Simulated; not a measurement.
Ds, configuration [Rn] 5f14 6d9 7s0.5 7d0.5 (fractional occupations, a model configuration).

All-electron calculation, Dirac Kohn-Sham, PW91, spin-unpolarised, spherical densities, finite nucleus; open shells are shared between the two j in proportion to 2j + 1; Fermi nuclear charge, rms radius 6.05 fm (estimated from 0.836 A^(1/3) + 0.57 fm). Program: a radial shooting solver on a logarithmic mesh with Libxc functionals.

Energy parts (Ry):
part                        energy
total                  -90129.6487
kinetic                126061.8747
electron-nucleus      -247188.6937
Hartree                 32358.4113
exchange-correlation    -1361.2410

Orbitals (lengths in bohr, moments of r in powers of bohr; r(max) is where P^2 peaks; r(90%) holds 90 % of the orbital's charge):
| orbital | occ. | eigenvalue (Ry) | r(max) | r(90%) | <r^2> | small-component weight |
|---|---|---|---|---|---|---|
| 1s1/2 | 2 | -13391.87 | 0.005544 | 0.0193 | 0.0001504 | 1.96e-01 |
| 2s1/2 | 2 | -2696.280 | 0.03588 | 0.0673 | 0.002141 | 4.83e-02 |
| 2p1/2 | 2 | -2626.031 | 0.02367 | 0.0569 | 0.001388 | 4.89e-02 |
| 2p3/2 | 4 | -1906.745 | 0.03533 | 0.0743 | 0.002537 | 3.74e-02 |
| 3s1/2 | 2 | -718.2074 | 0.1030 | 0.164 | 0.01411 | 1.69e-02 |
| 3p1/2 | 2 | -683.6873 | 0.09383 | 0.156 | 0.01234 | 1.70e-02 |
| 3p3/2 | 4 | -510.5655 | 0.1165 | 0.188 | 0.01831 | 1.36e-02 |
| 3d3/2 | 4 | -456.0440 | 0.08816 | 0.166 | 0.01342 | 1.35e-02 |
| 3d5/2 | 6 | -425.7683 | 0.09374 | 0.175 | 0.01495 | 1.28e-02 |
| 4s1/2 | 2 | -202.5726 | 0.2282 | 0.340 | 0.06356 | 6.56e-03 |
| 4p1/2 | 2 | -185.7286 | 0.2225 | 0.338 | 0.06174 | 6.49e-03 |
| 4p3/2 | 4 | -136.7935 | 0.2640 | 0.396 | 0.08599 | 5.17e-03 |
| 4d3/2 | 4 | -110.4404 | 0.2501 | 0.394 | 0.08191 | 4.94e-03 |
| 4d5/2 | 6 | -102.3802 | 0.2609 | 0.409 | 0.08888 | 4.67e-03 |
| 4f5/2 | 6 | -67.75094 | 0.2139 | 0.393 | 0.07670 | 4.31e-03 |
| 4f7/2 | 8 | -65.39867 | 0.2184 | 0.400 | 0.07977 | 4.20e-03 |
| 5s1/2 | 2 | -51.25593 | 0.4561 | 0.663 | 0.2480 | 2.45e-03 |
| 5p1/2 | 2 | -43.80572 | 0.4607 | 0.680 | 0.2581 | 2.35e-03 |
| 5p3/2 | 4 | -30.02695 | 0.5397 | 0.799 | 0.3571 | 1.81e-03 |
| 5d3/2 | 4 | -19.14195 | 0.5597 | 0.865 | 0.4076 | 1.57e-03 |
| 5d5/2 | 6 | -17.17015 | 0.5824 | 0.903 | 0.4436 | 1.46e-03 |
| 5f5/2 | 6 | -4.48352 | 0.6347 | 1.13 | 0.6486 | 1.02e-03 |
| 5f7/2 | 8 | -4.08966 | 0.6477 | 1.16 | 0.6823 | 9.82e-04 |
| 6s1/2 | 2 | -8.83206 | 0.9143 | 1.38 | 1.067 | 6.96e-04 |
| 6p1/2 | 2 | -6.24352 | 0.9643 | 1.50 | 1.240 | 6.01e-04 |
| 6p3/2 | 4 | -3.56179 | 1.165 | 1.86 | 1.894 | 3.97e-04 |
| 6d3/2 | 3.6 | -0.76078 | 1.442 | 2.77 | 3.847 | 2.02e-04 |
| 6d5/2 | 5.4 | -0.57941 | 1.540 | 3.07 | 4.640 | 1.69e-04 |
| 7s1/2 | 0.5 | -0.79276 | 2.207 | 3.79 | 7.583 | 9.43e-05 |
| 7p1/2 | 0 | -0.34310 | 2.689 | 5.19 | 13.34 | 5.20e-05 |
| 7p3/2 | 0 | -0.18427 | 3.698 | 7.35 | 26.74 | 2.38e-05 |
| 7d3/2 | 0.2 | -0.03311 | 13.98 | 21.5 | 240.8 | 1.35e-06 |
| 7d5/2 | 0.3 | -0.03250 | 14.19 | 21.8 | 248.7 | 1.39e-06 |

The highest occupied level is 7d5/2 at -0.442 eV. The configuration is held as typed, so some empty levels lie below it. The density falls to 0.001 e/bohr^3 at r = 4.27 bohr.

Run time: the calculation behind this took 0.25 s on one thread (processor not recorded).
